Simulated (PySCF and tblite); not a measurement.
Results of a calculation; reference values are marked as such.
CF3CH(OH)CH3, C3H5F3O, numbered as in [CH3:1][C@H:2]([OH:3])[C:4]([F:5])([F:6])[F:7].

Geometries PBE0-D3(BJ)/def2-SVP; weights from B3LYP-D3(BJ)/def2-TZVP (IEF-PCM, chloroform) energies and GFN2-xTB thermal corrections, with symmetry numbers and mirror pairs. Conformers within 3 kcal/mol (GFN2-xTB free energy) were kept, 8 at most. Programs: PySCF with density fitting and tblite.

Rotational constants are equilibrium values for the commonest isotopes; dipoles come from the energy level named and are polarised by its solvent model.

Torsions listed: C1–C2–O3–H3.

```tsv
conformer	shape	symmetry
1	-179°	C1
2	-60°	C1
```

(1) Give the rotational constants and dipole components.

(2) Which type of transition is strongest for conformer 1?

Results:

(1) 
```
conformer  A (MHz)  B (MHz)  C (MHz)  abs μa (D)  abs μb (D)  abs μc (D)      κ  Ic−Ia−Ib (u Å²)
        1     3548     2430     1988        0.91        0.04        1.56  -0.43            -96.2
        2     3535     2437     1997        1.76        1.40        0.46  -0.43            -97.2
```

(2) c-type, since that component is clearly the largest; the top is asymmetric (κ = -0.43).

The run behind this (12 atoms in its input) took 2.2 min (wall time) on one thread of Arm Neoverse V1. The host was shared with other jobs.
